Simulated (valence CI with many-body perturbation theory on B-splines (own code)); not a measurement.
**E1 line list for Ds¹⁰⁵⁺**

Computed by valence CI with perturbative core correlation (CI+MBPT): three valence electrons over a frozen Dirac-Fock core [He], radial functions for each j: 11 s, 11 p, 10 d, 8 f, 5 g, 2 h, with the one-electron correlation potential Σ1, the two-electron term Σ2, the three-electron term Σ3, Breit, model QED; selected CI, second order for the rest, scaled by the run's own slope (own B-spline code, finite nucleus).

No measured spectrum was set against this ion. As an estimate, large intervals hold to a few tenths of a per cent, small ones and those within an open d or f shell to about a per cent.

Lines 1 to 50 of 531 in falling wavelength, among levels below 372870 × 10³ cm⁻¹, chosen from the strongest by gf and those to the six lowest levels. Wavelengths and rates use the calculated energies. Electric multipoles are in the length gauge, E1 and E2 with the static RPA response of the core. Weak lines are less certain than strong ones. Lines between different terms over intervals too small for the method are left out, as are lines whose strength nearly cancels. The highest levels of a list are the least certain.

Levels are named by their leading jj configuration (3d3/2^4 stands for four electrons in 3d with j = 3/2), which in mixed levels can hold well under half, so a name can repeat and another be missing. Letters in brackets count levels of one name in rising energy.

```tsv
λ vac (nm)	Upper	Lower	A (s⁻¹)	S (a.u.)
19.14	(2s^2 5g7/2) J=7/2	(2s^2 5f5/2) J=5/2	5.45e+09	1.51e-01
19.10	(2s 2p1/2 5g7/2) J=7/2 [a]	(2s 2p1/2 5f5/2) J=5/2 [a]	5.50e+09	1.51e-01
19.03	(2p1/2^2 5g7/2) J=7/2	(2p1/2^2 5f5/2) J=5/2	5.56e+09	1.51e-01
18.92	(2s 2p1/2 5g7/2) J=9/2	(2s 2p1/2 5f5/2) J=7/2	5.65e+09	1.89e-01
18.12	(2p1/2^2 5f7/2) J=7/2	(2p1/2^2 5d5/2) J=5/2	1.14e+10	2.67e-01
17.60	(2s 2p1/2 5f7/2) J=5/2	(2s 2p1/2 5d5/2) J=3/2	1.10e+10	1.78e-01
17.58	(2s 2p1/2 5f7/2) J=7/2 [b]	(2s 2p1/2 5d5/2) J=5/2 [b]	1.14e+10	2.45e-01
17.46	(2s 2p1/2 5f7/2) J=7/2 [a]	(2s 2p1/2 5d5/2) J=5/2 [a]	1.27e+10	2.66e-01
17.42	(2s 2p1/2 5f7/2) J=9/2	(2s 2p1/2 5d5/2) J=7/2	1.28e+10	3.33e-01
16.87	(2s^2 5f7/2) J=7/2	(2s^2 5d5/2) J=5/2	1.40e+10	2.66e-01
9.347	(2p1/2^2 4f7/2) J=7/2	(2p1/2^2 4d5/2) J=5/2	2.32e+10	7.49e-02
9.087	(2s 2p1/2 4f7/2) J=7/2 [a]	(2s 2p1/2 4d5/2) J=5/2 [a]	2.50e+10	7.41e-02
8.957	(2s 2p1/2 4f7/2) J=9/2	(2s 2p1/2 4d5/2) J=7/2	2.63e+10	9.34e-02
8.831	(2s^2 4f7/2) J=7/2	(2s^2 4d5/2) J=5/2	2.66e+10	7.24e-02
8.471	(2s 2p1/2 5f5/2) J=3/2	(2s 2p1/2 5d3/2) J=1/2	7.68e+10	9.22e-02
8.408	(2s 2p1/2 5f5/2) J=5/2 [b]	(2s 2p1/2 5d3/2) J=3/2 [b]	8.74e+10	1.54e-01
8.396	(2p1/2^2 5f5/2) J=5/2	(2p1/2^2 5d3/2) J=3/2	1.06e+11	1.86e-01
8.322	(2s^2 5d5/2) J=5/2	(2s 2p3/2 3d5/2) J=3/2 [b]	6.70e+10	1.14e-01
8.314	(2s 2p1/2 5f5/2) J=5/2 [a]	(2s 2p1/2 5d3/2) J=3/2 [a]	1.08e+11	1.84e-01
8.286	(2s 2p1/2 5d5/2) J=3/2	(2s 2p1/2 5p3/2) J=1/2	5.91e+10	6.64e-02
8.283	(2s^2 5f5/2) J=5/2	(2s^2 5d3/2) J=3/2	1.10e+11	1.85e-01
8.281	(2s 2p1/2 5f5/2) J=7/2	(2s 2p1/2 5d3/2) J=5/2	1.10e+11	2.47e-01
8.144	(2s 2p1/2 5d5/2) J=5/2 [b]	(2s 2p1/2 5p3/2) J=3/2 [b]	8.51e+10	1.36e-01
8.000	(2p1/2^2 5d5/2) J=5/2	(2p1/2^2 5p3/2) J=3/2	1.58e+11	2.39e-01
7.986	(2s 2p1/2 5d5/2) J=7/2	(2s 2p1/2 5p3/2) J=5/2	1.57e+11	3.16e-01
7.962	(2s 2p1/2 5d5/2) J=5/2 [a]	(2s 2p1/2 5p3/2) J=3/2 [a]	1.48e+11	2.21e-01
7.512	(2s 2p1/2 5d5/2) J=5/2 [b]	(2p1/2 2p3/2 3d5/2) J=3/2 [b]	5.16e+10	6.47e-02
7.510	(2s^2 5d5/2) J=5/2	(2s^2 5p3/2) J=3/2	9.82e+10	1.23e-01
4.375	(2s 2p1/2 4f5/2) J=5/2 [b]	(2s 2p1/2 4d3/2) J=3/2 [b]	1.70e+11	4.22e-02
4.364	(2p1/2^2 4f5/2) J=5/2	(2p1/2^2 4d3/2) J=3/2	2.11e+11	5.20e-02
4.319	(2s 2p1/2 4f5/2) J=5/2 [a]	(2s 2p1/2 4d3/2) J=3/2 [a]	2.12e+11	5.05e-02
4.302	(2s^2 4f5/2) J=5/2	(2s^2 4d3/2) J=3/2	2.14e+11	5.05e-02
4.296	(2s 2p1/2 4f5/2) J=7/2	(2s 2p1/2 4d3/2) J=5/2	2.22e+11	6.96e-02
4.114	(2s 2p1/2 4d5/2) J=7/2	(2s 2p1/2 4p3/2) J=5/2	4.22e+11	1.16e-01
4.113	(2p1/2^2 4d5/2) J=5/2	(2p1/2^2 4p3/2) J=3/2	4.25e+11	8.76e-02
4.075	(2s 2p1/2 4d5/2) J=5/2 [a]	(2s 2p1/2 4p3/2) J=3/2 [a]	4.29e+11	8.60e-02
4.065	(2s 2p1/2 4d5/2) J=5/2 [b]	(2s 2p1/2 4p3/2) J=3/2 [b]	3.66e+11	7.28e-02
4.048	(2s 2p1/2 4d5/2) J=3/2	(2s 2p1/2 4p3/2) J=1/2	3.25e+11	4.26e-02
4.042	(2s^2 4d5/2) J=5/2	(2s^2 4p3/2) J=3/2	4.09e+11	7.99e-02
3.362	(2s^2 6d3/2) J=3/2	(2s^2 6p1/2) J=1/2	3.49e+12	2.62e-01
3.306	(2s^2 6p3/2) J=3/2	(2s^2 6s) J=1/2	3.71e+12	2.65e-01
1.941	(2s 2p1/2 5d3/2) J=3/2 [b]	(2s 2p1/2 5p1/2) J=1/2 [b]	4.27e+12	6.17e-02
1.936	(2s 2p1/2 5d3/2) J=1/2	(2s 2p1/2 5p1/2) J=1/2 [b]	6.78e+12	4.85e-02
1.933	(2p1/2 2p3/2 3d5/2) J=1/2	(2s 2p1/2 5s) J=1/2 [b]	2.46e+12	1.75e-02
1.933	(2s^2 5d3/2) J=3/2	(2s^2 5p1/2) J=1/2	5.52e+12	7.87e-02
1.921	(2s 2p1/2 5d3/2) J=3/2 [a]	(2s 2p1/2 5p1/2) J=1/2 [a]	7.04e+12	9.84e-02
1.914	(2p1/2^2 5d3/2) J=3/2	(2p1/2^2 5p1/2) J=1/2	8.48e+12	1.17e-01
1.911	(2s 2p1/2 5d3/2) J=5/2	(2s 2p1/2 5p1/2) J=3/2	8.33e+12	1.72e-01
1.908	(2s^2 5p3/2) J=3/2	(2s^2 5s) J=1/2	4.13e+12	5.66e-02
1.902	(2s 2p1/2 5d3/2) J=3/2 [b]	(2s 2p1/2 5p1/2) J=3/2	3.76e+12	5.11e-02
```

Cost: the calculation behind this took 1.8 min on one thread of Arm Neoverse V1. The host was shared with other jobs, which can slow a run.
